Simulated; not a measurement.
Two members of one family (Series CuX(CNMe)), computed with an electronic-structure code in the gas phase. The two geometries come from different levels. A negative affinity means that the extra electron isn't bound at that geometry and level; within about 0.2 eV of zero the sign isn't settled. Binding counts from free atoms in the multiplicity of their measured ground term, without zero-point energy. Names give formal oxidation states. A dash marks a value that wasn't run or was left out as unsound. The structures are stationary points that may keep the symmetry of their start. Remarks come from the PBE and PBE0 runs and from stability tests at other levels; not every state was tested. A HOMO above zero means that the electron is unbound at that level and held by the basis, or that self-interaction error raises the level; the energy of removing that electron tells which. HOMO above LUMO (over both spins in singlets and doublets, within one spin in higher multiplets; at PBE or PBE0), or a gap under 0.15 eV within one spin, warns that the state may not be the lowest or that an electron is smeared out.

First: Cu(CNMe)H (singlet, charge 0, PBE0-D4/def2-SVP geometry).

```xyz
8

Cu    0.878   -0.293    2.615
C     0.288   -0.094    0.864
N    -0.076    0.025   -0.237
C    -0.524    0.175   -1.560
H    -1.560   -0.185   -1.649
H     0.115   -0.404   -2.242
H    -0.488    1.235   -1.851
H     1.366   -0.458    4.060
```

| level | HOMO (eV) | LUMO (eV) | gap (eV) | vertical EA (eV) | binding per atom (eV) |
| --- | --- | --- | --- | --- | --- |
| PBE-D4/def2-SVP | -4.72 | -1.60 | 3.12 | – | 3.98 |
| PBE-D4/def2-TZVPD | -4.99 | -1.96 | 3.03 | -0.31 | 3.90 |
| r2SCAN-D4/def2-TZVPD | -5.09 | -1.75 | 3.34 | -0.44 | 3.78 |
| B3LYP-D4/6-31G | -5.45 | -0.96 | 4.50 | – | 3.80 |
| r2SCAN0-D4/def2-TZVP | -6.08 | -0.80 | 5.28 | – | 3.66 |

Metal–donor distances: 1 × C 1.86 Å, 1 × H 1.53 Å. Remarks: HOMO above zero (-1 doublet), gap within one spin near zero at PBE or PBE0 (-1 doublet).

Second: Cu(CNMe)Cl (singlet, charge 0, r2SCAN-D4/def2-SVP geometry).

```xyz
8

Cu   -0.311    2.533    0.740
C    -0.102    0.831    0.243
N     0.035   -0.289   -0.084
C     0.200   -1.631   -0.477
H     0.190   -1.706   -1.575
H    -0.616   -2.245   -0.070
H     1.160   -2.018   -0.101
Cl   -0.556    4.525    1.323
```

Task: What does the change do? Estimate second minus first.

Result: 
```
               level  Δ HOMO (eV)  Δ LUMO (eV)  Δ gap (eV)  Δ vertical EA (eV)  Δ binding per atom (eV)
     PBE-D4/def2-SVP        -0.56        -0.25        0.32                   –                     0.21
   PBE-D4/def2-TZVPD        -0.88        -0.29        0.59                0.16                     0.21
r2SCAN-D4/def2-TZVPD        -0.98        -0.31        0.67                0.18                     0.21
      B3LYP-D4/6-31G        -1.03        -0.30        0.73                   –                     0.17
r2SCAN0-D4/def2-TZVP        -1.08        -0.35        0.73                   –                     0.19
```

Metal–donor distances: 1 × C 1.79 Å, 1 × Cl 2.09 Å. Remarks: HOMO above zero (-1 doublet), gap within one spin near zero at PBE or PBE0 (-1 doublet).

Run times: 18 timed runs behind this (inputs of 8 atoms) took 0.85 to 67 s of wall time each (median 4.6 s), on 4 threads of Arm Neoverse V1. Of these: PBE-D4/def2-SVP single point (2 runs), 0.85 to 1.1 s each; B3LYP-D4/6-31G single point (2 runs), 0.85 to 1.1 s each; r2SCAN0-D4/def2-TZVP single point (2 runs), 3.7 to 5.5 s each; PBE0-D4/def2-SVP relaxation, 7 s; r2SCAN-D4/def2-SVP relaxation, 15 s; r2SCAN-D4/def2-TZVPD single point (4 runs), 6 to 67 s each. Launch command: `dft run in.yaml --threads 4 --pin off --events-out ev --progress --plain --max-ram 3916MiB`. The times give a sense of scale, and aren't a controlled comparison. The hosts were shared, so the times are rough. The program was a development build.
